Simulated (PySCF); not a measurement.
CH₆ClNSi₃, SMILES [SiH2]1[SiH2][Si@@H](Cl)C=N1.

The structure is a stationary point at PBE0-D3(BJ)/def2-SVP. The structure was generated by enumeration; whether it is a known compound was not checked.

Two levels are set side by side: PBE/def2-TZVP (PySCF) and PBE0/def2-TZVP (PySCF). Same geometry, gas phase. Differences are taken from unrounded values.

```csv
quantity,PBE0
orbital gap (eV),4.94
highest occupied level (eV),-6.72
lowest empty level (eV),-1.78
dipole moment (D),1.29
mean polarisability (bohr³),112.0
```

Task: What does PBE give, and how far is it from PBE0? (Estimate from the structure and the level; the computed values follow.)

Result: 
| quantity | PBE | PBE minus PBE0 |
|---|---|---|
| orbital gap (eV) | 2.75 | -2.20 |
| highest occupied level (eV) | -5.54 | 1.18 |
| lowest empty level (eV) | -2.80 | -1.02 |
| dipole moment (D) | 1.13 | -0.16 |
| mean polarisability (bohr³) | 116.6 | 4.5 |

PBE's occupied levels lie high since its potential decays too fast outside the molecule; exact exchange lowers them and widens the gap. Loosely held outer electrons make PBE densities more polarisable. Differences between two approximate levels are no errors against the true value.

Rough cost on one machine, each run with all the roots and properties that it gave: PBE0 against PBE within a factor of 2.
